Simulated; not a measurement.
Results of a calculation; reference values are marked as such.
Species: Mg7+. Configuration: [He] 2s2 2p1. Code: a radial shooting solver on a logarithmic mesh with Libxc functionals. Model: Dirac Kohn-Sham, BLYP, spin-unpolarised, spherical densities, point nucleus; open shells are shared between the two j in proportion to 2j + 1.

Spin-orbit splittings of the eigenvalues, e(l+1/2) - e(l-1/2), with zeta = 2 splitting/(2l+1) and mean radii in bohr:

| shell | occ. | splitting (eV) | zeta (eV) | <r> j=l-1/2 | <r> j=l+1/2 |
|---|---|---|---|---|---|
| 2p | 1 | 0.4884 | 0.3256 | 0.5235 | 0.5247 |
| 3p | 0 | 0.1128 | 0.07523 | 1.451 | 1.453 |

The calculation behind this took 0.07 s on one thread (processor not recorded).
